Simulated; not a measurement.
Ideal-gas functions of CH$_{5}$FSSi (`FC[SiH2]S`) at 600 K and 1 bar, from a frequency run at PBE0-D4/def2-TZVP.

Molar mass 96.2 g/mol, point group C1 (symmetry number 1), electronic degeneracy 1, moments of inertia 68.421, 204.072, 251.061 u Å². Harmonic wavenumbers (cm⁻¹, unscaled): 70, 150, 208, 272, 495, 511, 613, 684, 756, 831, 890, 929, 1057, 1244, 1312, 1458, 2227, 2239, 2703, 3040, 3099.

Use S(trans) = R[1.5 ln M + 2.5 ln T − 1.1517]; rotational temperatures θ = 24.2544 K / I; S(rot) = R[ln(√π/σ · √(T³/θAθBθC)) + 1.5]; for each mode x = 1.438777 ν̃/T, S = R[x/(eˣ − 1) − ln(1 − e⁻ˣ)] and H = RT x/(eˣ − 1); 1 cm⁻¹ = 0.0119627 kJ/mol; R = 8.31446 J/(mol·K).

Problem. By hand: the entropy, in J/(mol·K).

Solution. Translation 180.3. Rotation: θ = 0.3545, 0.1189, 0.0966 K, giving 119.9. Vibration, mode by mode: 23.16, 16.86, 14.18, 12.01, 7.36, 7.13, 5.82, 5.07, 4.42, 3.83, 3.43, 3.19, 2.50, 1.75, 1.54, 1.16, 0.25, 0.25, 0.10, 0.05, 0.04, in all 114.1. Electronic 0.0. Sum 414.3 J/(mol·K).

Problem. By hand: H − E and G − E in kJ/mol, counted from the electronic energy.

Solution. Zero-point energy ½ × 24788 × 0.0119627 = 148.3; thermal vibration 35.0; translation, rotation and pV give 4 RT = 20.0. H − E = 203.3 kJ/mol, and G − E = 203.3 − 600 × 414.3/1000 = -45.3 kJ/mol.

Vibration gives 28 % of the entropy, 23.2 J/(mol·K) of it from the mode under 150 cm⁻¹: soft modes count most, and the harmonic formula is weakest for them. The sum counts one conformer and one mirror image; others add a mixing term.

Wall times of runs on this molecule (9 atoms): PBE0-D4/def2-TZVP relaxation, 29 s; PBE0-D4/def2-TZVP vibrational analysis, 1.8 min. They ran on 2 threads of Arm Neoverse V2. The hosts were shared with other jobs. The program was a development build.
